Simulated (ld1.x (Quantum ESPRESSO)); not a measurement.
**How hard is this Cu (Z = 29) TM potential?**

Cu (Z = 29), norm-conserving Troullier–Martins (Kleinman–Bylander form), made with ld1.x (Quantum ESPRESSO) 7.5 (LDA (PZ), scalar-relativistic). Core [Ne], reference 3s2 3p6 3d10 4s0.5 4p0 (charge +0.5). Waves: 3s (bound): rc 0.80 bohr; 3p (bound): rc 0.85 bohr; 3d (bound): rc 0.75 bohr. Local part: all-electron potential smoothed inside 0.85 bohr (lloc = -2). Core correction: Bessel-smoothed model core inside 0.46 bohr.

Occupied shells without a wave of their own: 4s. They enter only through the test configuration that unscreens the potential, and ld1.x also counts them in the model core charge.

The pseudo-atom Hamiltonian at the reference potential is diagonalised in spherical Bessel functions j_l(qr) that vanish at 20 bohr, with q² up to the cutoff. All-electron valence levels (Ry): 3s -8.6937, 4s -0.6171, 3p -5.5991, 4p -0.2611, 3d -0.6956.

Problem. How do the lowest levels (Ry) of each channel move with the cutoff, and are there ghosts?

Solution.

```
cutoff (Ry)     s #1     s #2     p #1     p #2     p #3     d #1     d #2    f #1    f #2  Σ f·Δε (mRy)
          8  -6.8465  -0.4662  -1.4981  -0.1249  -0.0053  -0.0322   0.0449  0.0379  0.1539       35051.4
         25  -7.8375  -0.5572  -4.2589  -0.2168  -0.0310  -0.0345   0.0404  0.0379  0.1539       16435.7
         50  -8.2875  -0.5840  -5.4591  -0.2555  -0.0380  -0.0380   0.0342  0.0379  0.1539        8286.5
        100  -8.6623  -0.6124  -5.5963  -0.2612  -0.0390  -0.0658   0.0059  0.0379  0.1539        6422.0
        180  -8.6828  -0.6141  -5.6018  -0.2613  -0.0390  -0.5025  -0.0239  0.0379  0.1539        1980.3
        400  -8.6965  -0.6153  -5.6021  -0.2614  -0.0390  -0.6975  -0.0255  0.0379  0.1539           0.0
```

Result: no extra level below or beside the all-electron valence levels (s, p, d, f tested); 10 mRy is reached at over 300 Ry and 1 mRy at over 300 Ry.

ld1.x takes every shell without a wave as core, so the model core holds the 4s electrons as well and exchange and correlation see them twice. This cancels in the reference configuration, but the file is broken for other ones, and its errors say nothing about a proper core correction. 1 of 9 tests not solved or not reliable.

Time and hardware: the calculation behind this took 2.4 s of wall time on one thread (processor not recorded).
